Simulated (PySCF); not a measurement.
# Unknown compound

Molecular formula: C₆H₁₁NSi₂. Simulated spectra:

1H NMR (400 MHz, computed): δ 7.37 (m, 1H), 7.36 (m, 1H), 6.67 (m, 2H), 6.62 (m, 2H), 5.39 (d, 2H), 4.30 (d, 3H).

13C{1H} NMR (computed): δ 159.6 (CH), 155.1 (CH), 126.7 (CH), 117.8 (CH).

In vacuum, a single conformation, non-relativistic Hamiltonian, equivalent nuclei averaged. GIAO PBE0/pcSseg-1 shieldings; geometry from GFN2-xTB; PySCF 2.14.

Chemical shifts δ = σref − σ; 1H (σref 31.72), 13C (σref 186.93) against TMS, all at this level.

Propose a structure and justify it.

## Answers


- The formula gives 4 degrees of unsaturation (1 ring in the answer).
- 4 carbon signals for 6 carbons: some carbons are equivalent by symmetry or fast rotation.
- Carbon types of the structure: 6 × CH, leaving 5 H on heteroatoms.
- δC 159.6, 155.1: alkene CH; an sp2 carbon of a C=C bond.
- δC 126.7: aromatic CH next to a ring nitrogen.
- δC 117.8: aromatic CH.
- δH 7.37, 7.36: hydrogen on an alkene CH; a vinylic proton, deshielded by the sp2 carbon and the C=C anisotropy.
- δH 6.67: hydrogen on an aromatic CH next to a ring nitrogen; aromatic region.
- δH 6.62: hydrogen on an aromatic CH; ring-current deshielding.
- δH 4.30: hydrogen on a silicon bonded to C.

Structure: `[SiH2](/C=C/[SiH3])n1cccc1`.

This is the structure that produced the data.

Shifts are as computed. Against solution values, carbons near 30 ppm lie about +3 ppm off and those near 130 ppm about +5 ppm. Of 1211 compounds with measured shifts, 218 miss one by over three times the rms of a fit or turn the order of signals round; such compounds aren't used in these exercises. No couplings were computed; multiplicities are counted from neighbouring protons, with m where these are inequivalent, close in shift, in a saturated or five-membered ring or joined by F or P, and br s for small geminal =CH2 splittings.

The PBE0/pcSseg-1 NMR shielding run behind this (20 atoms in its input) needed 79 s (wall time) on one thread of Intel Xeon at 2.7 GHz, with a peak memory of 0.99 GiB. The host was shared, so the time is rough.
